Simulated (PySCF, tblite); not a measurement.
Isomers of C4H14N2Si3. Level: GFN2-xTB in tblite, geometry and Hessian alike; calculated harmonic values, unscaled, isolated species. Against measured fundamentals such values can be off by several per cent, at times by over 20. Modes of hydrogen on silicon can be 10 to 20 % off. One conformer each.

Electronic energies: PBE0/pcSseg-1 single points on the GFN2-xTB geometries (PySCF, gas phase).

| SMILES | electronic energy, lowest = 0 (kcal/mol) |
| --- | --- |
| [SiH3][C@H](C1CC1)[SiH]1N[SiH2]N1 | 0.0 |
| C[SiH2]N([SiH3])[SiH2]CCC#N | 2.7 |
| C#C[SiH2]C[Si@@H](NC)[SiH2]N | 47.4 |

Task: How do GFN2-xTB zero-point energies change the relative energies?

Result: 
```
                           SMILES  ZPE (kcal/mol)  of it from modes above 1550 cm⁻¹  electronic (kcal/mol)  with ZPE, lowest = 0 (kcal/mol)  lowest mode (cm⁻¹)  rings
[SiH3][C@H](C1CC1)[SiH]1N[SiH2]N1           105.4                              55.5                    0.0                              0.0                  27      2
      C[SiH2]N([SiH3])[SiH2]CCC#N           102.7                              55.9                    2.7                              0.0                  11      0
     C#C[SiH2]C[Si@@H](NC)[SiH2]N           103.6                              59.3                   47.4                             45.5                  25      0
```

The zero-point energies span 2.7 kcal/mol, from `C[SiH2]N([SiH3])[SiH2]CCC#N` to `[SiH3][C@H](C1CC1)[SiH]1N[SiH2]N1`. The order is unchanged, ties at the printed digit aside.

Task: And how do the electronic energies of GFN2-xTB itself compare?

Result: `[SiH3][C@H](C1CC1)[SiH]1N[SiH2]N1` 0.0; `C[SiH2]N([SiH3])[SiH2]CCC#N` 4.3; `C#C[SiH2]C[Si@@H](NC)[SiH2]N` 65.3 kcal/mol, lowest = 0. Against the energies above, taken from the same isomer `[SiH3][C@H](C1CC1)[SiH]1N[SiH2]N1`, the largest difference is 17.9 kcal/mol.

Wall time of the runs with 23 atoms in the input, where recorded: PBE0/pcSseg-1 NMR shielding in PySCF (3 runs), 75 s to 2.7 min each. They ran on one thread of Arm Neoverse V2 or Intel Xeon (where recorded). Each time covers all that its run computed. Some hosts were shared with other jobs.
